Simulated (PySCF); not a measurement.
A species of formula C6H13OPSi has this rotational fingerprint, computed with PBE0/pcSseg-1 in PySCF (dipole) on a GFN2-xTB geometry, gas phase:

| Quantity | Value |
| --- | --- |
| Rotational constants | A = 1592, B = 823.3, C = 580.6 MHz |
| Dipole components | \|μa\| = 3.83 D, \|μb\| = 0.68 D, \|μc\| = 1.08 D |
| Inertial defect | -60.89 u·Å² |
| κ | -0.52 |

Question: Which structure is it? (One computed conformer of each.)
A. `[CH2:1]=[C:2]([CH2:3][CH3:4])[Si@:5]1([PH2:6])[CH2:7][CH2:8][O:9]1` with C1–C2–C3–C4 115°, C1–C2–Si5–P6 -104°, C2–Si5–P6–H 25° and 118°
B. `[O:1]=[C:2]1[CH2:3][CH2:4][P:5]([CH2:6][SiH3:7])[CH2:8][CH2:9]1` with C4–P5–C6–Si7 -171°, O1–C2–C3–C4 -116°, C2–C3–C4–P5 -65°, C3–C4–P5–C6 161°, C4–P5–C8–C9 -60°
C. `[CH2:1]=[CH:2][P@:3](=[O:4])([CH2:5][SiH3:6])[CH:7]1[CH2:8][CH2:9]1` with C1–C2–P3–O4 -2°, C2–P3–C5–Si6 73°, C2–P3–C7–C8 -93°
D. `[CH3:1][SiH2:2][P:3]1[CH2:4][CH2:5][C:6](=[O:7])[CH2:8][CH2:9]1` with C1–Si2–P3–C4 76°, Si2–P3–C4–C5 162°, P3–C4–C5–C6 -65°, C4–C5–C6–O7 -117°, C5–C6–C8–C9 -62°
E. `[CH3:1][CH2:2][C:3]1=[C:4]([SiH3:5])[CH2:6][P@H:7](=[O:8])[CH2:9]1` with C1–C2–C3–C4 105°, C3–C4–C6–P7 -20°, C4–C6–P7–O8 153°, C6–P7–C9–C3 -27°, C2–C3–C9–P7 -161°

Answer: E. It is CCC1=C([SiH3])C[P@H](=O)C1, an asymmetric top, point group C1. The candidates at the same level (rigid rotor, commonest isotopes):

| SMILES | A (MHz) | B (MHz) | C (MHz) | μa (D) | μb (D) | μc (D) | Δ (u·Å²) | point group | rotor |
| --- | --- | --- | --- | --- | --- | --- | --- | --- | --- |
| C[SiH2]P1CCC(=O)CC1 | 2612 | 630.0 | 573.3 | 2.37 | 0.13 | 0.81 | -114.03 | C1 | near-prolate asymmetric top |
| CCC1=C([SiH3])C[P@H](=O)C1 | 1592 | 823.3 | 580.6 | 3.83 | 0.68 | 1.08 | -60.89 | C1 | asymmetric top |
| C=C(CC)[Si@]1(P)CCO1 | 1349 | 964.2 | 739.5 | 1.10 | 0.81 | 0.83 | -215.23 | C1 | asymmetric top |
| C=C[P@](=O)(C[SiH3])C1CC1 | 1728 | 852.7 | 679.3 | 0.48 | 0.10 | 3.46 | -141.16 | C1 | asymmetric top |
| O=C1CCP(C[SiH3])CC1 | 2753 | 596.2 | 538.9 | 2.02 | 0.84 | 0.40 | -93.46 | C1 | near-prolate asymmetric top |

`C[SiH2]P1CCC(=O)CC1` has A 64 % too high; `C=C[P@](=O)(C[SiH3])C1CC1` has C 17 % too high; `O=C1CCP(C[SiH3])CC1` has A 73 % too high; `C=C(CC)[Si@]1(P)CCO1` has C 27 % too high. No structure here is proved a minimum.

Timing: 5 timed runs behind this (PBE0/pcSseg-1 NMR shielding; inputs of 22 atoms) took 44 s to 2.9 min of wall time each (median 71 s), on one thread of Arm Neoverse V2 or Intel Xeon Platinum 8259CL (where recorded). Some hosts were shared with other jobs.
